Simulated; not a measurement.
All-electron atom: K7+ in [Ne] 3s2.

All-electron calculation, non-relativistic Kohn-Sham, revTPSS, spin-polarised, spherical densities, point nucleus; meta-GGA in the generalised Kohn-Sham scheme. Program: a radial shooting solver on a logarithmic mesh with Libxc functionals.

Energy parts (eV):
total: -15878.075
kinetic: 15865.850
electron-nucleus: -35985.807
Hartree: 5043.080
exchange-correlation: -801.198

Orbitals (lengths in bohr, moments of r in powers of bohr; r(90%) holds 90 % of the orbital's charge):
orbital  occ.  eigenvalue (eV)  r(90%)
1s          2        -3661.053   0.145
2s          2        -489.1047   0.600
2p          6        -417.4983   0.572
3s          2        -145.3625    1.59
3p          0        -126.2220    1.67
3d          0         -98.6414    1.75
4s          0         -66.5790    3.14

The highest occupied level is 3s at -145.36 eV. Summed over all electrons, <r^2> = 3.965 bohr^2, which gives a Langevin (diamagnetic) susceptibility term of -3.14 x 10^-6 cm^3/mol. Virial ratio -V/T = 2.00077. The electron density at the nucleus is 4570 e/bohr^3. For comparison, the ionisation energy in NIST's Atomic Spectra Database is 154.87 eV (semi-empirical). In exact Kohn-Sham theory the highest level is minus the ionisation energy, but local and semilocal functionals leave it too shallow, through self-interaction and a potential that decays too fast; potentials with the right tail come closer. The density falls to 0.001 e/bohr^3 at r = 2.23 bohr.

Run on one thread of a shared host, so times are rough (Arm Neoverse N1): 0.18 s of CPU time, 0.18 s wall, 13 iterations on 2476 mesh points.
